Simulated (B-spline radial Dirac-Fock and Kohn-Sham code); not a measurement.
Dipole and non-dipole photoemission parameters of Cm⁶⁺ 5f5/2

System: the Cm⁶⁺ ion, configuration 1s2 2s2 2p6 3s2 3p6 3d10 4s2 4p6 4d10 4f14 5s2 5p6 5d10 5f4 6s2 6p6; threshold 91.38 eV (orbital energy of the model). Calculated with a radial finite-basis atomic code, using Dirac-Hartree-Slater photoionisation with a Latter tail; cross sections with all multipoles, angular parameters from the dipole term and its interference with E2.

For linearly polarised light dσ/dΩ = σ/(4π) [1 + β P₂(cos θ) + (δ + γ cos²θ) sin θ cos φ], with θ from the polarisation vector and φ the angle between the beam and the projection of the electron momentum on the plane normal to the polarisation.

| hν (eV) | σ (kb) | β | γ | δ |
| --- | --- | --- | --- | --- |
| 110 | 2310 | 0.359 | -0.027 | -0.008 |
| 127 | 1230 | 0.489 | -0.045 | -0.008 |
| 139 | 766 | 0.619 | -0.065 | -0.009 |
| 150 | 485 | 0.761 | -0.092 | -0.008 |
| 162 | 285 | 0.944 | -0.137 | -0.005 |
| 279 | 29.4 | -0.838 | -0.135 | 0.085 |
| 300 | 39.3 | -0.609 | -0.035 | 0.050 |
| 328 | 50.5 | -0.358 | 0.016 | 0.026 |
| 400 | 66.0 | 0.048 | 0.036 | 0.003 |
| 473 | 68.0 | 0.291 | 0.022 | -0.004 |
| 549 | 63.3 | 0.460 | 0.005 | -0.004 |
| 600 | 58.6 | 0.547 | -0.004 | -0.003 |
| 627 | 56.0 | 0.586 | -0.009 | -0.002 |
| 637 | 55.0 | 0.599 | -0.010 | -0.002 |
| 987 | 28.1 | 0.899 | -0.023 | 0.016 |
| 1230 | 17.9 | 0.997 | 0.003 | 0.029 |
| 1253.6 | 17.1 | 1.004 | 0.007 | 0.030 |
| 1770 | 7.46 | 1.096 | 0.110 | 0.055 |
| 2000 | 5.41 | 1.114 | 0.165 | 0.065 |
| 2200 | 4.16 | 1.123 | 0.214 | 0.074 |
| 2600 | ? | ? | ? | ? |
| 4330 | 0.526 | 1.080 | 0.723 | 0.155 |
| 5100 | 0.302 | 1.048 | 0.879 | 0.183 |
| 5414.7 | 0.246 | 1.034 | 0.938 | 0.194 |
| 6330 | 0.141 | 0.996 | 1.097 | 0.226 |
| 7770 | 0.0669 | 0.939 | 1.311 | 0.275 |
| 8500 | 0.0477 | 0.913 | 1.406 | 0.299 |
| 9251.7 | 0.0346 | 0.888 | 1.495 | 0.324 |
| 12000 | 0.0125 | 0.806 | 1.766 | 0.410 |

Q: Give the values at 2600 eV.

A: σ = 2.59 kb, β = 1.129, γ = 0.315, δ = 0.090.
